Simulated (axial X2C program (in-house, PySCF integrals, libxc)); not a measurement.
**Photoelectron levels of FrF by EOM-IP-CCSD**

Calculated with an axial X2C code built on PySCF integrals: two-component X2C with atomic mean-field Coulomb and Gaunt terms, Gaussian nuclei, basis Fr dyall-cv3z, F dyall-av3z with contracted cores.

R = 2.501 Å (1.045 times 2.393 Å, the PBE0 minimum at charge 0 for the lowest determinant).

Vertical ionisation energies of FrF to the states of FrF⁺:

| Ω of FrF⁺ | vertical IE (eV) | above lowest (cm⁻¹) | ionised spinor | one-hole weight |
| --- | --- | --- | --- | --- |
| 1/2 | 9.203 | 0 | 85% F pσ, 7% Fr pσ | 0.93 |
| 3/2 | 9.469 | 2150 | 96% F pπ | 0.93 |
| 1/2 | 9.524 | 2590 | 96% F pπ | 0.93 |
| 1/2 | 15.089 | 47475 | 58% Fr pσ, 30% Fr pπ, 9% F pσ | 0.97 |
| 3/2 | 15.194 | 48322 | 98% Fr pπ | 0.97 |
| 1/2 | 20.038 | 87391 | 69% Fr pπ, 28% Fr pσ | 0.96 |

Q: Take the first Ω = 1/2 and Ω = 3/2 rows of π character: how far apart are they, and which lies lower?

A: E(3/2) − E(1/2) = 2150 − 2590 = -440 cm⁻¹ at EOM-IP-CCSD: inverted, Ω = 3/2 lower. Splittings at this level can be off by ten to twenty per cent.

This point took 13 s on 1 thread of Arm Neoverse V1, on a shared host.

Reference electrons by ω block (each with its −ω partner): 1/2: 28, 3/2: 14, 5/2: 5, 7/2: 1. 16 electrons of FrF correlated (inner shells frozen), 88 natural virtual spinors (a truncated set); levels can be off by some tenths of an eV. Roots sought by Ω: (1/2: 4, 3/2: 3, 5/2: 1); rows need 60 % one-particle weight and stop where some Ω has no more roots. Missing are any skipped roots, higher Ω and states of a further excitation; these come out far too high here and may in truth be low or lowest. T1 of the reference 0.010 (Lee–Taylor). Number of frozen shells: Fr 5 s, 4 p, 3 d, 1 f; F 1 s.
